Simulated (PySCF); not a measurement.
A mixed set of molecules.

All values: wB97X-D/def2-SVPD (PySCF) at PBE0-D3(BJ)/def2-SVP geometries, gas phase, one conformer each. Core orbitals are frozen in the response; Δα² is half the sum of the squared differences of the principal polarisabilities. The calculation is non-relativistic, for gallium and bromine too.

Problem. Rank by polarisability anisotropy Δα, lowest first.
A. `[CH3:1][CH2:2][CH2:3][O:4][SiH2:5][Br:6]` with C1–C2–C3–O4 180°, C2–C3–O4–Si5 169°, C3–O4–Si5–Br6 -56°
B. `[CH2:1]=[CH:2][SiH:3]1[NH:4][SiH2:5][NH:6][SiH2:7][NH:8]1` with C1–C2–Si3–N4 -120°, C2–Si3–N4–Si5 -159°, Si3–N4–Si5–N6 7°, N4–Si5–N6–Si7 38°, Si5–N6–Si7–N8 -39°
C. `[SiH3:1][SiH2:2][O:3][SiH2:4][CH:5]1[CH2:6][CH2:7]1` with Si1–Si2–O3–Si4 180°, Si2–O3–Si4–C5 174°, O3–Si4–C5–C6 -152°
D. `[CH3:1][CH2:2][C:3]([CH3:4])([CH3:5])[CH2:6][CH2:7][OH:8]` with C1–C2–C3–C4 -178°, C2–C3–C6–C7 -57°, C3–C6–C7–O8 178°, C6–C7–O8–H 58°

Solution. D (1.25 Å³), A (3.03 Å³), C (4.09 Å³), B (5.53 Å³).

Problem. Rank by vertical ionisation energy (ΔSCF), highest first.
A. `C[CH2][Ga]([CH2]C)[CH2]C`
B. `[SiH3][SiH2]O[SiH2]C1CC1`
C. `CCCO[SiH2]Br`
D. `CCC(C)(C)CCO`

Solution. C (10.52 eV), D (10.05 eV), B (9.77 eV), A (8.77 eV).

Problem. Rank by HOMO–LUMO gap, highest first.
A. `C[CH2][Ga]([CH2]C)[CH2]C`
B. `[SiH3][SiH2]O[SiH2]C1CC1`
C. `C(CC(C)(CC)C)O`
D. `C=C[SiH]1N[SiH2]N[SiH2]N1`

Solution. C (11.86 eV), B (11.05 eV), D (10.31 eV), A (9.70 eV).

All values together:

| SMILES | formula | μ (D) | HOMO (eV) | LUMO (eV) | α (Å³) | Δα (Å³) | electrons | α per electron (Å³) | ΔSCF removal energy (eV) |
| --- | --- | --- | --- | --- | --- | --- | --- | --- | --- |
| C=C[SiH]1N[SiH2]N[SiH2]N1 | C2H11N3Si3 | 1.13 | -9.10 | 1.22 | 17.66 | 5.53 | 86 | 0.205 | – |
| CCC(C)(C)CCO | C7H16O | 1.77 | -9.70 | 2.16 | 13.45 | 1.25 | 66 | 0.204 | 10.05 |
| [SiH3][SiH2]O[SiH2]C1CC1 | C3H12OSi3 | 0.87 | -9.66 | 1.39 | 17.80 | 4.09 | 80 | 0.222 | 9.77 |
| CCCO[SiH2]Br | C3H9BrOSi | 1.57 | -10.21 | 1.66 | 13.10 | 3.03 | 84 | 0.156 | 10.52 |
| C[CH2][Ga]([CH2]C)[CH2]C | C6H15Ga | 0.15 | -8.67 | 1.03 | 15.11 | 4.18 | 82 | 0.184 | 8.77 |

Conformers: `[CH2:1]=[CH:2][SiH:3]1[NH:4][SiH2:5][NH:6][SiH2:7][NH:8]1` with C1–C2–Si3–N4 -120°, C2–Si3–N4–Si5 -159°, Si3–N4–Si5–N6 7°, N4–Si5–N6–Si7 38°, Si5–N6–Si7–N8 -39°; `[CH3:1][CH2:2][C:3]([CH3:4])([CH3:5])[CH2:6][CH2:7][OH:8]` with C1–C2–C3–C4 -178°, C2–C3–C6–C7 -57°, C3–C6–C7–O8 178°, C6–C7–O8–H 58°; `[SiH3:1][SiH2:2][O:3][SiH2:4][CH:5]1[CH2:6][CH2:7]1` with Si1–Si2–O3–Si4 180°, Si2–O3–Si4–C5 174°, O3–Si4–C5–C6 -152°; `[CH3:1][CH2:2][CH2:3][O:4][SiH2:5][Br:6]` with C1–C2–C3–O4 180°, C2–C3–O4–Si5 169°, C3–O4–Si5–Br6 -56°; `[CH3:1][CH2:2][Ga:3]([CH2:4][CH3:5])[CH2:6][CH3:7]` with C1–C2–Ga3–C4 -176°, C2–Ga3–C4–C5 -3°, C2–Ga3–C6–C7 -92°.

A dash marks a removal energy that wasn't run or isn't settled.

Timing: 5 timed runs behind this (TDDFT wB97X-D/def2-SVPD; inputs of 15 to 24 atoms) took 88 s to 9.7 min of wall time each (median 4.9 min), on one thread of AMD EPYC 7R43 (where recorded). Some hosts were shared with other jobs, which can slow a run.
